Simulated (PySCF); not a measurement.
**Nuclear repulsion and electron count by hand**

System: CH₂Cl (SMILES [CH2-]Cl), charge -1, singlet, geometry from GFN2-xTB. Level: DF-HF/def2-TZVPD (PySCF). Sums are taken with unrounded values, so a last digit can differ.

Coordinates (Å):

```
atom         x         y         z
----  --------  --------  --------
C1     0.00376   0.16218  -1.24959
Cl2   -0.00156   0.00018   0.61907
H3     0.88406  -0.49140  -1.51109
H4    -0.88009  -0.48478  -1.51555
```

Question: Work out the nuclear repulsion energy and the numbers of alpha and beta electrons.

Answer: In atomic units each pair adds Z_i Z_j / r_ij, with r in bohr (1 bohr = 0.529177 Å).
| pair | r (Å) | r (bohr) | Z_i Z_j | term (Eh) |
|---|---|---|---|---|
| C1-Cl2 | 1.8757 | 3.5445 | 102 | 28.7769 |
| C1-H3 | 1.1272 | 2.1300 | 6 | 2.8169 |
| C1-H4 | 1.1272 | 2.1300 | 6 | 2.8169 |
| Cl2-H3 | 2.3587 | 4.4573 | 17 | 3.8139 |
| Cl2-H4 | 2.3587 | 4.4573 | 17 | 3.8139 |
| H3-H4 | 1.7642 | 3.3338 | 1 | 0.3000 |
The sum is 42.3385 Eh; PySCF gives 42.3385 Eh. The atomic numbers add up to 25, so at charge -1 there are 26 electrons; multiplicity 1 means 0 unpaired, so 13 alpha and 13 beta.
